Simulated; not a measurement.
Calculated with an electronic-structure code (gas phase, PBE0-D4/def2-TZVP geometries, no zero-point term in ΔE). CCSD(T)/CBS adds triple-zeta CCSD(T) − MP2 to the extrapolated MP2 energy (def2 sets, frozen cores). This one scheme is used for every species. DFT in def2-TZVPP. For Ge outer-core shells are correlated without core-valence functions, which leaves a few kJ/mol of doubt a bond. Scalar relativity is left out up to krypton. One conformer a species, not always the lowest.

`[AlH2][CH2][GeH3]` + `F[SiH2]F` → `F[SiH](F)[CH2][GeH3]` + `[AlH3]`  (formal exchange of groups at a C–Al bond)

`[AlH2][CH2][GeH3]`:

Z-matrix (Å, degrees):
```
C
Ge 1 1.959
Al 1 1.944 2 113.5
H 1 1.094 2 106.5 3 -122.3
H 1 1.094 2 106.5 3 122.4
H 2 1.540 1 111.3 3 179.7
H 2 1.541 1 110.3 3 59.2
H 2 1.541 1 110.2 3 -59.9
H 3 1.588 1 120.0 2 89.1
H 3 1.588 1 120.0 2 -89.5
```

`F[SiH2]F`:

Z-matrix (Å, degrees):
```
Si
F 1 1.586
F 1 1.586 2 108.0
H 1 1.474 2 108.5 3 117.4
H 1 1.474 2 108.5 3 -117.4
```

`F[SiH](F)[CH2][GeH3]`:

Cartesian coordinates in Å:
```
F -0.927 -2.599 1.016
Si -0.767 -1.018 0.943
F 0.020 -0.583 2.256
C 0.195 -0.530 -0.542
Ge 0.629 1.386 -0.643
H -2.119 -0.427 1.008
H -0.380 -0.795 -1.435
H 1.131 -1.095 -0.578
H 1.195 1.701 -2.037
H 1.667 1.740 0.430
H -0.644 2.219 -0.417
```

`[AlH3]`:

```xyz
4

Al    0.000    0.000    0.000
H     1.195    0.595   -0.856
H     0.284   -0.628    1.428
H    -1.479    0.032   -0.572
```

```tsv
level	ΔE (kcal/mol)
PBE-D4	-1.7
MP2/def2-TZVPP	-1.0
```

(1) What does CCSD(T)/CBS give? (Best estimate.)

Largest T1 diagnostic among the species: 0.012.

## Answers

(1) The calculation gave: -1.4 kcal/mol. The listed levels differ from it by -0.3, 0.4 kcal/mol.

The D4 term adds −1.0 kcal/mol with B3LYP and −0.6 kcal/mol with PBE0; it sums over pairs of atoms, weighted by their polarisabilities, and B3LYP, whose exchange is more repulsive, gets the larger term.

B3LYP here is the variant with VWN-RPA as its local correlation; programs differ in this.

CCSD(T)/CBS has its own doubt, a few kJ/mol and more with outer-core shells, so smaller differences from it don't rank the levels.

Wall-clock times of runs on species here (4 to 11 atoms): PBE-D4/def2-TZVPP single point (4 runs), 0.4 to 5.5 s each on 2 to 4 threads; PBE0-D4/def2-TZVPP single point (4 runs), 0.35 to 6.5 s each on 2 to 4 threads; CCSD(T)/def2-TZVPP single point (4 runs), 0.85 to 76 s each on 2 to 4 threads, plus one NVIDIA H100 GPU for one of the runs; PBE0-D4/def2-TZVP vibrational analysis (3 runs), 4.1 to 99 s each on 2 to 4 threads; PBE0-D4/def2-TZVP relaxation (4 runs), 1.1 to 24 s each on 2 to 4 threads, plus one NVIDIA H100 GPU for one of the runs. They ran on AMD EPYC 7R13 or Arm Neoverse V2 (where recorded). Some hosts and some GPUs were shared with other jobs. The program was a development build.
